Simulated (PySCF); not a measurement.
# A survey of ¹⁹F NMR shifts

- PBE0/pcSseg-1 with gauge-including orbitals
- GFN2-xTB structure
- run in PySCF 2.14.0 with density-fitted response routines
- no solvent, non-relativistic, a single conformation, averaged over atoms made equivalent by symmetry, fast rotation or ring inversion

Shieldings were converted by a linear fit to measured shifts: ¹⁹F (scatter 6.0 ppm rms, 7.0 ppm with the 5 outliers that the fit left out vs CFCl3, solution or neat liquid, with a term for F on sp3 carbon). Occasional misses reach two or three times the rms, and more in compound classes unlike the fitted ones.

Task: Give the ¹⁹F shifts of `C[P@](=O)(C1CC1)C(F)(F)F`, `C=C[P@@](=O)(CC)C(F)(F)F`, `Fc1ccc(-n2cc(F)nn2)cc1`, `CC[Si@@H]1C[SiH2][C@H]1F`.

Result: 
```tsv
compound	environment	δ (ppm)
C[P@](=O)(C1CC1)C(F)(F)F	fluorine of a CF3 group (×3)	-79.3
C=C[P@@](=O)(CC)C(F)(F)F	fluorine of a CF3 group (×3)	-72.6
[F:1][c:2]1[cH:3][cH:4][c:5](-[n:6]2[cH:7][c:8]([F:9])[n:10][n:11]2)[cH:12][cH:13]1	F1: aryl fluorine	-111.7
[F:1][c:2]1[cH:3][cH:4][c:5](-[n:6]2[cH:7][c:8]([F:9])[n:10][n:11]2)[cH:12][cH:13]1	F9: aryl fluorine	-144.2
CC[Si@@H]1C[SiH2][C@H]1F	fluorine on an sp3 carbon	-266.2
```

Task: Order these by ¹⁹F shift, lowest first.
A. O=[P@@H]1CC[C@H](C(F)(F)F)C1
B. C=CP(c1ccco1)C(F)(F)F
C. N#CC[SiH2]C[SiH2]CF

Result: C (-263.2 ppm, fluorine on an sp3 carbon), A (-76.1 ppm, fluorine of a CF3 group), B (-56.3 ppm, fluorine of a CF3 group).

Run times: 7 timed runs behind this (PBE0/pcSseg-1 NMR shielding; inputs of 18 atoms) took 35 s to 2.5 min of wall time each (median 50 s), on one thread of Arm Neoverse V1 or Arm Neoverse V2 (where recorded). Some hosts were shared with other jobs, which can slow a run.
